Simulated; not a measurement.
Basis sets compared for V(CO)6 (VC6O6). Total charge 0; doublet. Geometry PBE-D4/def2-SVP. The program on 4 threads of Intel Xeon Platinum 8375C on a shared host; times are rough, and most runs start from earlier orbitals.

```xyz
13

V     0.001    0.001    0.001
C     1.049   -0.247    1.673
O     1.667   -0.400    2.640
C    -1.048    0.244   -1.670
O    -1.669    0.388   -2.636
C    -0.646    1.814    0.498
O    -1.023    2.874    0.773
C     0.646   -1.811   -0.501
O     1.019   -2.870   -0.783
C    -1.611   -0.923    0.710
O    -2.550   -1.466    1.112
C     1.613    0.926   -0.706
O     2.551    1.471   -1.110
```

Binding counts from free atoms (V quartet, C triplet, O triplet) in the same basis, without a counterpoise term.

| level | functions | energy (Eh) | HOMO (eV) | LUMO (eV) | binding per atom (eV) | wall time |
| --- | --- | --- | --- | --- | --- | --- |
| PBE-D4/def2-SVP | 199 | -1622.5479 | -5.65 | -5.25 | – | 5.5 s |
| PBE0-D4/def2-SVP | 199 | -1622.4760 | -6.50 | -4.19 | 5.88 | 10 s |

(1) Estimate the rows for PBE-D4/def2-TZVP, PBE0-D4/def2-TZVP.

Results:

(1) 
```json
{"level": "PBE-D4/def2-TZVP", "functions": "417", "energy (Eh)": "-1623.4606", "HOMO (eV)": "-5.85", "LUMO (eV)": "-5.46", "binding per atom (eV)": "–", "wall time": "13 s"}
{"level": "PBE0-D4/def2-TZVP", "functions": "417", "energy (Eh)": "-1623.3895", "HOMO (eV)": "-6.63", "LUMO (eV)": "-4.32", "binding per atom (eV)": "–", "wall time": "43 s"}
```
